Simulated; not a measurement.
Question: These are the eigenvalues of the occupied orbitals of an atom or ion with whole-number occupations (hartree). Calculated with a radial shooting solver on a logarithmic mesh with Libxc functionals: scalar-relativistic Kohn-Sham, BLYP, spin-polarised, spherical densities, finite nucleus; Fermi nuclear charge, rms radius of each element as measured or else 0.836 A^(1/3) + 0.57 fm.

1s up: -4569.937
1s down: -4568.933
2s up: -1141.174
2s down: -1139.188
2p up: -1018.488

Which element is it, and in what charge state? The configuration may be excited. Open shells, if any, are filled with parallel spins first.

Answer: Z = 91, protactinium, charge +86: Pa86+ in [He] 2s2 2p1. The list shows which subshells hold electrons but not how many an open one holds; the 1s level, -4569.9 hartree, gives Z - s = 95.6 by -(Z - s)^2/2, which with screening and relativity narrows Z to a few neighbours, and the depths of the outer levels then fix element, charge and occupations together.

The calculation behind this took 0.06 s (wall time) on one thread (processor not recorded).
